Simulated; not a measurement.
Reactions of ClH$_{7}$OSi$_{3}$ (`O[Si]([SiH3])([SiH3])Cl`).

Computed with an electronic-structure code on PBE0-D4/def2-TZVP structures; ΔE is electronic, products minus reactants. CCSD(T)/CBS is the MP2 limit (def2-TZVPP, def2-QZVPP) plus CCSD(T) − MP2 in def2-TZVPP, frozen cores. This one scheme is used for every species. Functionals use def2-TZVPP. For Br outer-core shells are correlated without core-valence functions, which leaves a few kJ/mol of doubt a bond. Scalar relativity is left out up to krypton. One conformer a species, not always the lowest.

| reaction | B2PLYP (kJ/mol) | r2SCAN-D4 (kJ/mol) | ωB97M-V (kJ/mol) | PBE0-D4 (kJ/mol) |
| --- | --- | --- | --- | --- |
| `O[Si]([SiH3])([SiH3])Cl` + H₂S → `O[Si]([SiH3])([SiH3])S` + HCl | 39 | 36 | 39 | 33 |
| `O[Si]([SiH3])([SiH3])Cl` + HBr → `O[Si]([SiH3])(Cl)Br` + SiH₄ | -111 | -106 | -113 | -99 |
| `O[Si]([SiH3])([SiH3])Cl` → `O[Si]Cl` + `[SiH3][SiH3]` | 109 | 138 | 109 | 138 |
| `O[Si]([SiH3])([SiH3])Cl` + CH₃OH → `CO[Si](O)([SiH3])Cl` + SiH₄ | -126 | -119 | -127 | -106 |
| `O[Si]([SiH3])([SiH3])Cl` + `O[Si]1(O)CO1` → `O[Si]1(O[SiH3])CO1` + `O[SiH]([SiH3])Cl` | -109 | -95 | -105 | -85 |
| `O[Si]([SiH3])([SiH3])Cl` + `C[SiH2]F` → `C[Si](O)([SiH3])Cl` + `F[SiH2][SiH3]` | 4 | 5 | 4 | 4 |
| `O[Si]([SiH3])([SiH3])Cl` + H–F → `F[Si]([SiH3])([SiH3])Cl` + H₂O | -39 | -38 | -38 | -34 |
| `O[Si]([SiH3])([SiH3])Cl` + H₂ → `O[SiH]([SiH3])Cl` + SiH₄ | -31 | -14 | -26 | -12 |
| `O[Si]([SiH3])([SiH3])Cl` + `C=C` → `C=C[Si](O)([SiH3])[SiH3]` + HCl | 106 | 103 | 105 | 100 |
| `O[Si]([SiH3])([SiH3])Cl` + `CC[Si]O` → `CC[Si]O[SiH3]` + `O[SiH]([SiH3])Cl` | -98 | -84 | -95 | -75 |

Give the CCSD(T)/CBS values in the same order. (Estimate.)

The program gave: 36, -110, 125, -121, -104, 4, -36, -21, 103, -95 kJ/mol.

Largest T1 diagnostic: 0.014, for `O[Si]Cl`.

Wall-clock times of runs on species here (2 to 16 atoms): PBE0-D4/def2-TZVPP single point (25 runs), 0.05 to 20 s each on 2 to 4 threads, plus one NVIDIA H100 GPU for 3 of the runs; PBE0-D4/def2-TZVP vibrational analysis (22 runs), 0.15 s to 4.7 min each on 2 to 4 threads, plus one NVIDIA H100 GPU for 2 of the runs. They ran on various AMD EPYC, Arm Neoverse and Intel Xeon processors (where recorded). Some hosts and some GPUs were shared with other jobs. The program was a development build.
